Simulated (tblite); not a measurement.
C₃H₁₃NOSi₃.
Cartesian coordinates in Å at the GFN2-xTB level; atoms count from 1:
```xyz
21
C3H13NOSi3 angstrom
C      1.850    1.919   -0.043
C      2.019    0.611   -0.158
Si     0.772   -0.710    0.380
C      0.768   -2.096   -0.917
N     -0.819   -0.010    0.565
Si    -1.835   -0.432    1.912
Si    -1.567    0.856   -0.756
O     -0.546    1.053   -1.997
H      2.595    2.639   -0.353
H      0.945    2.328    0.379
H      2.952    0.250   -0.577
H      1.177   -1.219    1.699
H      0.452   -1.724   -1.887
H      0.085   -2.889   -0.630
H      1.755   -2.536   -1.031
H     -2.785    0.661    2.111
H     -0.971   -0.599    3.078
H     -2.564   -1.675    1.632
H     -2.648    0.097   -1.371
H     -1.992    2.149   -0.213
H      0.348    1.346   -1.825
```

Level: GFN2-xTB in tblite, geometry and Hessian alike; calculated harmonic values, unscaled, isolated species. This tight-binding method is rough: wavenumbers can miss measured ones by several per cent, in bad cases by 10 to 20. Modes of hydrogen on silicon can be 10 to 20 % off. One conformer, not necessarily the lowest.

Harmonic wavenumbers (cm⁻¹): 28.6, 36.1, 65.3, 88.1, 115.2, 122.9, 125.2, 140.6, 182.6, 220.1, 229.0, 262.3, 325.4, 342.8, 464.6, 495.0, 542.8, 575.7, 579.9, 612.7, 633.1, 657.3, 694.9, 747.4, 756.2, 770.4, 777.7, 790.9, 806.5, 822.7, 825.6, 849.2, 903.9, 922.7, 965.6, 981.7, 1005.1, 1040.0, 1276.0, 1367.2, 1414.5, 1481.4, 1487.3, 1666.9, 2194.0, 2199.3, 2228.4, 2259.2, 2263.2, 2311.3, 3021.2, 3039.7, 3041.7, 3043.4, 3058.0, 3091.9, 3582.0.

A = 1302, B = 984.6, C = 815.4 MHz; mass 163.030 u (most abundant isotopes); point group C1, symmetry number 1.

What is the zero-point energy?

Half the sum of the wavenumbers: 32266 cm⁻¹ = 385.99 kJ/mol.

What is S at 400 K and 1 bar for an ideal gas of classical rigid rotors and harmonic oscillators?

Translation 178.49, rotation 129.64, vibration 265.93: S = 574.1 J/(mol K).

And Cp and H(400 K) − H(0)?

Cp = 265.88 J/(mol K), of which vibrations give 232.62 (their classical limit is 57 R = 473.9); H(400 K) − H(0) = 64.95 kJ/mol without the zero-point energy, 51.65 from vibrations.

Which modes carry the vibrational entropy at 400 K?

28.6 cm⁻¹: 27.23; 36.1 cm⁻¹: 25.29; 65.3 cm⁻¹: 20.38; 88.1 cm⁻¹: 17.90; 115.2 cm⁻¹: 15.70; 122.9 cm⁻¹: 15.17 J/(mol K); the other 51 give 144.26 together.

What must be added to the electronic energy to get the Gibbs energy at 400 K and 1 bar?

ZPE + [H(400 K) − H(0)] − T·S = 385.99 + 64.95 − 229.63 = 221.31 kJ/mol.

Blend soft modes into free rotors: weight 1/[1 + (100 cm⁻¹/ν̃)⁴] for the oscillator and the rest for a rotor with moment μB/(μ + B), μ = h/(8π²ν), B = 10⁻⁴⁴ kg m². What vibrational entropy results?

238.75 J/(mol K) in place of 265.93, which changes −T·S at 400 K by +10.87 kJ/mol.

Hindered rotation and anharmonicity are outside this model. Other conformers, if any are populated, would add a mixing term that is left out. The structure is chiral; the term R ln 2 for an equal mix with its mirror image is left out.

Cost: the GFN2-xTB harmonic vibrations run behind this (21 atoms in its input) took 1.2 s (wall time) on one thread of Arm Neoverse V1. The host was shared, so the time is rough.
